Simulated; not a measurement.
Reactions of H₆InNSi, SMILES `N[SiH2][InH2]`.

Program: an electronic-structure code. Geometries: PBE0-D4/def2-TZVP. ΔE: electronic, gas phase. CCSD(T)/CBS adds triple-zeta CCSD(T) − MP2 to the extrapolated MP2 energy (def2 sets, frozen cores). This one scheme is used for every species. DFT in def2-TZVPP. Elements past krypton have def2 core potentials. For In, Se, Te outer-core shells are correlated without core-valence functions, which leaves a few kJ/mol of doubt a bond. Scalar relativity is left out up to krypton. One conformer a species, not always the lowest. Close contacts that the SMILES don't draw, and that count in the energies: S···B 2.08 Å in `B[SiH](F)S`; S···B 2.09 Å in `B[SiH](F)[S][InH2]`; H···Al 1.86 Å in `N[SiH2]B[CH2][AlH2]`.

```
                                                               reaction  r2SCAN-D4 (eV)  PBE-D4 (eV)  B2PLYP (eV)  CCSD/CBS(def2) (eV)
`N[SiH2][InH2]` + `C[O][AlH][SeH]` → `N[SiH2][AlH][SeH]` + `C[O][InH2]`            1.23         1.11         1.30                 1.29
       `N[SiH2][InH2]` + difluoromethane → `F[CH](F)[InH2]` + `N[SiH3]`            0.71         0.73         0.69                 0.74
      `N[SiH2][InH2]` + `B[SiH](F)S` → `B[SiH](F)[S][InH2]` + `N[SiH3]`           -1.18        -1.04        -1.14                -1.28
    `N[SiH2][InH2]` + `B[CH2][AlH2]` → `N[SiH2]B[CH2][AlH2]` + `[InH3]`           -0.05        -0.09         0.20                 0.19
                     `N[SiH2][InH2]` + H₂Te → `N[SiH2][TeH]` + `[InH3]`           -0.49        -0.44        -0.46                -0.46
    `N[SiH2][InH2]` + `C[SiH2]C=N` → `N=C[SiH2][SiH2]N` + `[CH3][InH2]`            0.37         0.32         0.37                 0.37
    `N[SiH2][InH2]` + `N[Si](O)(F)F` → `N[SiH2]O[Si](N)(F)F` + `[InH3]`           -1.11        -0.92        -1.13                -1.12
                      `N[SiH2][InH2]` + CH₃NH₂ → `CN[SiH2]N` + `[InH3]`           -0.43        -0.30        -0.45                -0.43
                  `N[SiH2][InH2]` + ethanol → `CC[O][InH2]` + `N[SiH3]`           -0.16        -0.06        -0.19                -0.17
```

(1) Give the CCSD(T)/CBS values in the same order. (Best estimate.)

Largest T1 diagnostic: 0.017, for `C[O][InH2]`.

Answers

(1) The program gave: 1.24, 0.73, -1.32, 0.11, -0.47, 0.34, -1.10, -0.42, -0.20 eV.

Wall-clock times of runs on species here (3 to 14 atoms): PBE-D4/def2-TZVPP single point (23 runs), 0.3 to 7 s each on 2 to 4 threads, plus one NVIDIA H100 GPU for one of the runs; r2SCAN-D4/def2-TZVPP single point (23 runs), 0.6 to 7.5 s each on 2 to 4 threads, plus one NVIDIA H100 GPU for one of the runs; PBE0-D4/def2-TZVP relaxation (23 runs), 1.4 s to 1.8 min each on 2 to 4 threads, plus one NVIDIA H100 GPU for one of the runs; PBE0-D4/def2-TZVP vibrational analysis (18 runs), 1.5 s to 5.3 min each on 2 to 4 threads. They ran on various AMD EPYC, Arm Neoverse and Intel Xeon processors (where recorded). Some hosts and some GPUs were shared with other jobs. The program was a development build.
